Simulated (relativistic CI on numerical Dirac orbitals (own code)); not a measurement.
## U II: computed level list

Method of calculation: Dirac-Coulomb-Breit CI, KLI orbitals optimised for each configuration, QED by a radiative potential, valence Slater integrals scaled by 0.85, P86 correlation energy added to each configuration (own radial code, finite nucleus).

Configurations in the expansion (outside the closed core [Rn]): 5f³7s², 5f³7s6d, 5f²7s6d², 5f²7s²6d, 5f⁴7s, 5f³7s7p, 5f⁴6d, 5f⁵, 5f³6d7p, 5f²7s²7p, 5f²7s²7d, 5f7s²6d², 5f7s6d³, 7s²6d³, 5f7s6d²7p, 7s²6d²7p, 7s²6d²7d, 5f7s²8s², 5f7s6d8s², 7s²6d8s², 5f7s7p8s², 7s²7p8s², 7s²7d8s². Double excitations out of closed p, d and f shells are left out; levels of such configurations are missing from the list, as are those of other unlisted configurations, and high levels can miss mixing partners.

```
No.         Configuration  Term     J  E (cm⁻¹)   %  Next component (%)         jj configuration (%)
  1     5f³(4I°)7s<5I°>6d   ⁶L°  11/2       0.0  83              16 ⁴K°        5f5/2^3 7s 6d3/2 (73)
  2     5f³(4I°)7s<5I°>6d   ⁶K°   9/2    1328.7  83              16 ⁴I°        5f5/2^3 7s 6d3/2 (63)
  3     5f³(4I°)7s<5I°>6d   ⁶L°  13/2    1955.1  75              12 ⁴K°        5f5/2^3 7s 6d3/2 (45)
  4     5f³(4I°)7s<5I°>6d   ⁶K°  11/2    3012.4  75              12 ⁴I°        5f5/2^3 7s 6d3/2 (41)
  5     5f³(4I°)7s<5I°>6d   ⁶L°  15/2    4747.1  82               8 ⁴L°  5f5/2^2 5f7/2 7s 6d3/2 (45)
  6     5f³(4I°)7s<5I°>6d   ⁶K°  13/2    5469.2  83               8 ⁴K°  5f5/2^2 5f7/2 7s 6d3/2 (43)
  7                5f³7s²   ⁴I°   9/2    6196.8  82              14 ²H°                 5f5/2^3 (78)
  8     5f³(4I°)7s<5I°>6d   ⁶H°   5/2    6605.5  73              23 ⁴G°        5f5/2^3 7s 6d3/2 (55)
  9     5f³(4I°)7s<3I°>6d   ⁴L°  13/2    7154.2  56              18 ⁶L°  5f5/2^2 5f7/2 7s 6d3/2 (50)
 10     5f³(4I°)7s<3I°>6d   ⁴K°  11/2    7486.2  36              30 ²I°  5f5/2^2 5f7/2 7s 6d3/2 (48)
 11     5f³(4I°)7s<5I°>6d   ⁶H°   7/2    7673.5  62              15 ⁴G°        5f5/2^3 7s 6d3/2 (35)
 12     5f³(4I°)7s<5I°>6d   ⁶L°  17/2    7867.8  90               6 ⁴L°  5f5/2^2 5f7/2 7s 6d5/2 (51)
 13             5f⁴(5I)7s    ⁶I   7/2    7924.9  53      28 5f²7s6d² ⁶I              5f5/2^4 7s (36)
 14     5f³(4I°)7s<5I°>6d   ⁶K°  15/2    8077.4  85               7 ⁴K°  5f5/2^2 5f7/2 7s 6d5/2 (40)
 15     5f³(4I°)7s<5I°>6d   ⁶I°   7/2    8104.4  77              12 ⁴H°        5f5/2^3 7s 6d3/2 (49)
 16     5f³(4I°)7s<5I°>6d   ⁴I°   9/2    8165.9  33              24 ⁶I°        5f5/2^3 7s 6d5/2 (54)
 17  5f²(3H)7s<4H>6d²(3F)    ⁶L  11/2    8415.7  75               17 ⁴K      5f5/2^2 7s 6d3/2^2 (72)
 18     5f³(4I°)7s<5I°>6d   ⁴I°  11/2    8603.4  33              20 ⁴K°        5f5/2^3 7s 6d5/2 (37)
 19             5f⁴(5I)7s    ⁶I   9/2    9450.8  47      25 5f²7s6d² ⁶I        5f5/2^3 5f7/2 7s (29)
 20     5f³(4I°)7s<5I°>6d   ⁶H°   9/2    9491.0  36              19 ⁴H°  5f5/2^2 5f7/2 7s 6d3/2 (38)
 21     5f³(2P°)7s<3P°>6d   ⁴P°   1/2    9615.1  45              40 ⁶D°        5f5/2^3 7s 6d3/2 (66)
 22     5f³(4I°)7s<5I°>6d   ⁶G°   3/2    9850.3  83              15 ⁴F°        5f5/2^3 7s 6d5/2 (68)
 23     5f³(4I°)7s<3I°>6d   ⁴L°  13/2    9950.0  23              21 ⁴I°  5f5/2^2 5f7/2 7s 6d3/2 (52)
 24     5f³(4I°)7s<5I°>6d   ⁶G°   5/2   10117.9  62              14 ⁴F°        5f5/2^3 7s 6d5/2 (55)
 25     5f³(4I°)7s<5I°>6d   ⁶G°   7/2   10166.8  29              19 ⁴H°        5f5/2^3 7s 6d3/2 (36)
 26                5f³7s²   ⁴I°  11/2   10348.6  91               4 ²H°           5f5/2^2 5f7/2 (89)
 27  5f²(3H)7s<4H>6d²(3F)    ⁶L  13/2   10681.5  73               14 ⁴K      5f5/2^2 7s 6d3/2^2 (40)
 28     5f³(4I°)7s<5I°>6d   ⁶K°  17/2   10758.8  84               9 ⁴L°  5f5/2 5f7/2^2 7s 6d5/2 (34)
 29     5f³(4I°)7s<5I°>6d   ⁶I°   9/2   10852.1  43              33 ⁴I°  5f5/2^2 5f7/2 7s 6d3/2 (48)
 30     5f³(4I°)7s<3I°>6d   ⁴L°  15/2   10895.5  59              12 ⁶L°  5f5/2^2 5f7/2 7s 6d5/2 (27)
 31  5f²(3H)7s<4H>6d²(3F)    ⁶I   7/2   11004.4  72               18 ⁴H      5f5/2^2 7s 6d3/2^2 (56)
 32     5f³(4I°)7s<5I°>6d   ⁶L°  19/2   11049.6  94               3 ⁴M°  5f5/2 5f7/2^2 7s 6d5/2 (58)
 33     5f³(4I°)7s<3I°>6d   ⁴K°  11/2   11162.0  56              15 ²I°  5f5/2^2 5f7/2 7s 6d3/2 (35)
 34     5f³(4F°)7s<5F°>6d   ⁶H°   9/2   11357.3  26              23 ²H°  5f5/2^2 5f7/2 7s 6d3/2 (42)
 35     5f³(4I°)7s<3I°>6d   ⁴K°  13/2   11638.4  44              13 ⁴I°  5f5/2^2 5f7/2 7s 6d3/2 (34)
 36             5f⁴(5I)7s    ⁶I  11/2   11692.7  53      28 5f²7s6d² ⁶I        5f5/2^3 5f7/2 7s (43)
 37     5f³(4I°)7s<5I°>6d   ⁴H°   7/2   11827.7  55              17 ⁶H°  5f5/2^2 5f7/2 7s 6d5/2 (27)
 38     5f³(4S°)7s<5S°>6d   ⁶D°   3/2   11912.9  73              17 ⁴P°  5f5/2^2 5f7/2 7s 6d3/2 (52)
 39     5f³(4I°)7s<5I°>6d   ⁶I°  11/2   11925.8  56              19 ⁶H°  5f5/2^2 5f7/2 7s 6d3/2 (59)
 40     5f³(4F°)7s<5F°>6d   ⁶G°   3/2   12505.9  70              21 ⁴F°        5f5/2^3 7s 6d3/2 (52)
 41  5f²(3H)7s<4H>6d²(3F)    ⁶K   9/2   12538.8  47               15 ⁴I      5f5/2^2 7s 6d3/2^2 (35)
 42     5f³(4S°)7s<5S°>6d   ⁶D°   5/2   12539.9  61              16 ⁴D°  5f5/2^2 5f7/2 7s 6d3/2 (45)
 43     5f³(4I°)7s<5I°>6d   ⁶H°  11/2   12559.2  50              12 ⁴K°  5f5/2^2 5f7/2 7s 6d5/2 (59)
 44  5f²(3F)7s<4F>6d²(3F)    ⁶I   9/2   12705.1  58               13 ⁴H      5f5/2^2 7s 6d3/2^2 (45)
 45     5f³(4I°)7s<5I°>6d   ⁶G°   7/2   12824.6  31              26 ⁶D°  5f5/2^2 5f7/2 7s 6d3/2 (44)
```

Energies count from the lowest computed level; ° marks odd parity. Percentages are summed over parent terms; the parents shown are those of the largest component, closed shells are left out there, and <> holds an intermediate term. Filled j subshells are mostly left out of the jj labels.

The mean weight of the leading LS term, summed over parents, in these 45 levels is 61 %, and that of the leading jj configuration (from the same eigenvectors) 49 %, so LS coupling describes them better.

Correlation outside the listed configurations is missing or only estimated: errors of thousands of cm⁻¹ between configurations and terms are usual at this charge. Rates and lifetimes follow the computed energies and can be off by large factors. The fine structure of a lone outer electron comes out too small, for d and f at times inverted, and misplaced configurations move strength between like terms. The computed lowest level isn't the tabulated ground level, which NIST ASD gives as 5f3 7s2 4I°9/2.

LS names give the leading component of a level, which can be under half, so a name can repeat, a term be missing and a line seem to break the LS rules.

Timing: the calculation behind this took 13 s of wall time on one thread of Arm Neoverse V1. The host was shared with other jobs, which can slow a run.
